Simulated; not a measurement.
Consider the redistribution: `N=[CH][AlH2]` + `N[SiH2]OCO` → `N=[CH][AlH][NH2]` + `OCO[SiH3]`.

Computed with an electronic-structure code on PBE0-D4/def2-TZVP structures; ΔE is electronic, products minus reactants. CCSD(T)/CBS is the MP2 limit (def2-TZVPP, def2-QZVPP) plus CCSD(T) − MP2 in def2-TZVPP, frozen cores. Functionals use def2-TZVPP. B3LYP here is the variant with VWN-RPA as its local correlation; programs differ in this. Each species was taken in one conformer, which may not be the lowest.

`N=[CH][AlH2]`:

```xyz
7

N     1.471    0.289   -0.416
C     0.486   -0.483   -0.162
Al   -1.187    0.431    0.368
H     2.310   -0.232   -0.690
H     0.596   -1.578   -0.247
H    -1.187    2.007    0.485
H    -2.489   -0.433    0.662
```

`N[SiH2]OCO`:

Z-matrix (Å, degrees):
```
Si
O 1 1.660
N 1 1.702 2 112.2
H 1 1.482 2 110.4 3 -118.0
H 1 1.487 2 106.2 3 120.1
C 2 1.395 1 122.4 3 -153.9
H 3 1.007 1 121.7 2 64.1
H 3 1.006 1 120.6 2 -86.0
O 6 1.396 2 112.7 1 -66.1
H 6 1.096 2 106.7 1 171.1
H 6 1.096 2 111.1 1 51.7
H 9 0.962 6 108.2 2 -63.4
```

`N=[CH][AlH][NH2]`:

```xyz
9

N     0.480    1.553    1.643
C     0.702    0.523    0.921
Al   -0.708    0.113   -0.400
N    -0.487   -1.306   -1.431
H     1.235    1.727    2.313
H     1.625   -0.066    1.059
H    -2.006    0.995   -0.564
H    -1.142   -1.607   -2.135
H     0.302   -1.932   -1.406
```

`OCO[SiH3]`:

```xyz
10

O    -0.394    2.074    0.934
C    -0.147    0.718    0.846
O    -0.024    0.334   -0.500
Si    0.394   -1.177   -0.997
H    -1.224    2.259    0.483
H    -0.950    0.127    1.314
H     0.792    0.545    1.384
H     0.420   -1.137   -2.476
H     1.731   -1.557   -0.461
H    -0.597   -2.185   -0.527
```

| level | ΔE (kJ/mol) | difference from CCSD(T)/CBS |
| --- | --- | --- |
| PBE-D4 | -32.8 | -2.2 |
| r2SCAN-D4 | -33.8 | -3.2 |
| PBE0-D4 | -29.7 | 0.9 |
| B3LYP-D4 | -32.1 | -1.5 |
| ωB97X-V | -28.3 | 2.3 |
| ωB97M-V | -28.1 | 2.5 |
| B2PLYP | -33.3 | -2.7 |
| PBE | -34.4 | -3.8 |
| r2SCAN | -34.2 | -3.6 |
| PBE0 | -31.0 | -0.4 |
| B3LYP | -34.7 | -4.1 |
| HF/def2-TZVPP | -27.8 | 2.8 |
| MP2/def2-TZVPP | -31.2 | -0.6 |
| SCS-MP2/def2-TZVPP | -31.6 | -1.0 |
| CCSD/def2-TZVPP | -30.6 | 0.0 |
| CCSD(T)/def2-TZVPP | -30.9 | -0.3 |
| HF/def2-QZVPP | -28.2 | 2.4 |
| MP2/def2-QZVPP | -31.1 | -0.5 |
| SCS-MP2/def2-QZVPP | -31.5 | -0.9 |
| HF/CBS(def2) | -28.2 | 2.4 |
| MP2/CBS(def2) | -30.9 | -0.3 |
| CCSD/CBS(def2) | -30.3 | 0.3 |
| CCSD(T)/CBS | -30.6 | 0 |

Largest T1 diagnostic among the species: 0.012.

In def2-TZVPP, CCSD(T) changes the Hartree–Fock value by −3.1 kJ/mol (the triples alone add −0.3 kJ/mol) and MP2 changes it by −3.4 kJ/mol. From PBE to PBE0 (25 % exact exchange), in def2-TZVPP and without D4, ΔE moves by +3.5 kJ/mol.

CCSD(T)/CBS has its own doubt, a few kJ/mol and more with outer-core shells, so smaller differences from it don't rank the levels.

Wall times of runs on species here (7 to 12 atoms): PBE-D4/def2-TZVPP single point (4 runs), 1.4 to 3.2 s each on 2 to 4 threads; B3LYP-D4/def2-TZVPP single point (4 runs), 1.8 to 5.5 s each on 2 to 4 threads; wB97X-V/def2-TZVPP single point (4 runs), 4.3 to 10 s each on 2 to 4 threads; wB97M-V/def2-TZVPP single point (4 runs), 5.5 to 14 s each on 2 to 4 threads; PBE0-D4/def2-TZVP relaxation (4 runs), 10 to 34 s each on 2 to 4 threads; PBE0-D4/def2-TZVP vibrational analysis (3 runs), 42 s to 2.4 min each on 2 threads. They ran on Arm Neoverse V1 or Arm Neoverse V2. The hosts were shared, and the program was a development build.
